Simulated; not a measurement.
Results at the PBE0-D4/def2-TZVP geometry: HOMO energy (PBE/def2-TZVPP) -6.89 eV; HOMO–LUMO gap (B3LYP/def2-TZVPP) 6.71 eV; LUMO energy (B3LYP/def2-TZVPP) -1.13 eV.

Problem. Which molecule gave them?
A. `[CH3][Al]([OH])[SiH2]F`
B. `C=[C]([GeH3])Br`
C. `B[CH](C)[GeH3]`
D. `C[BH][GeH2][CH3]`

Solution. C. The others give `[CH3][Al]([OH])[SiH2]F`: -6.17, 5.79, -1.37; `C=[C]([GeH3])Br`: -6.35, 6.38, -0.87; `C[BH][GeH2][CH3]`: -6.36, 5.48, -1.88.

B3LYP here is the variant with VWN-RPA as its local correlation; programs differ in this.

Wall-clock time of a run on species here: PBE0-D4/def2-TZVP vibrational analysis, 74 s. It ran on 4 threads (processor not recorded). Development build of the program.
